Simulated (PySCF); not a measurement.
H₃Si₂, charge +1, singlet, geometry from GFN2-xTB (a state made from the parent by changing its charge). Base run: PySCF with TPSS/def2-SV(P).

Here is a job for PySCF.
```python
from pyscf import gto, scf, dft

mol = gto.M(
    atom='''
Si    1.36772088   -0.02471399   -0.02393030
Si   -1.05300966    0.01902733    0.01842396
H    -1.44822553    1.41063739   -0.23624940
H    -1.45380218   -0.43904159    1.35527507
H    -1.50392935   -0.89198248   -1.04193694
''',
    basis='def2-sv(p)',
    charge=1,
    verbose=4,
)

mf = dft.RKS(mol)
mf.xc = 'tpss'
mf.kernel()
mf.analyze()
```

Variants of this job, named by their change:

| change | ΔE vs base (µEh) | grid points | electrons on the grid |
|---|---|---|---|
| base | 0.0 | 67784 | 30.00000 |
| grids.level = 1 | -69.0 | 20240 | 29.99998 |
| grids.prune = off | 0.1 | 114744 | 30.00000 |
| grids.radi_method = delley | -0.6 | 71120 | 30.00000 |
| grids.atom_grid = (99, 590) | -0.3 | 159824 | 30.00000 |
| grids.level = 4 | -0.3 | 104960 | 30.00000 |
| grids.level = 5 | -0.2 | 157728 | 30.00000 |
| grids.level = 7 | -0.3 | 324384 | 30.00000 |
| grids.atom_grid = (30, 110) | -1660 | 12336 | 29.99987 |
| grids.atom_grid = (50, 194) | -68.1 | 32856 | 30.00000 |
| grids.level = 2 | -5.7 | 39968 | 30.00000 |
